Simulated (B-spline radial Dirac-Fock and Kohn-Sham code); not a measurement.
## Atomic mendelevium: differential elastic cross section for positrons at 1.19 keV

These are calculated numbers from an atomic code on a B-spline grid; the model is relativistic (Dirac) partial waves in the static field of the Dirac-Fock atom, without polarisation or absorption potentials.

```tsv
θ (°)	dσ/dΩ (Å²/sr)
5	22.5
10	5.02
15	1.60
20	0.712
25	0.407
30	0.260
35	0.177
40	0.126
45	0.0930
50	0.0711
55	0.0559
60	0.0449
65	0.0368
70	0.0307
75	0.0259
80	0.0222
85	0.0193
90	0.0169
95	0.0150
100	0.0134
105	0.0121
110	0.0110
115	0.0101
120	0.00933
125	0.00868
130	0.00814
135	0.00768
140	0.00729
145	0.00697
150	0.00671
155	0.00649
160	0.00632
165	0.00619
170	0.00610
175	0.00605
```

The total elastic cross section is 2.79 Å², the first transport cross section 0.253 Å² and the second, weighted with (3/2) sin²θ, 0.463 Å². The mean deflection is ⟨1 − cos θ⟩ = 0.0905, and 2.3 % of the collisions scatter beyond 90°.
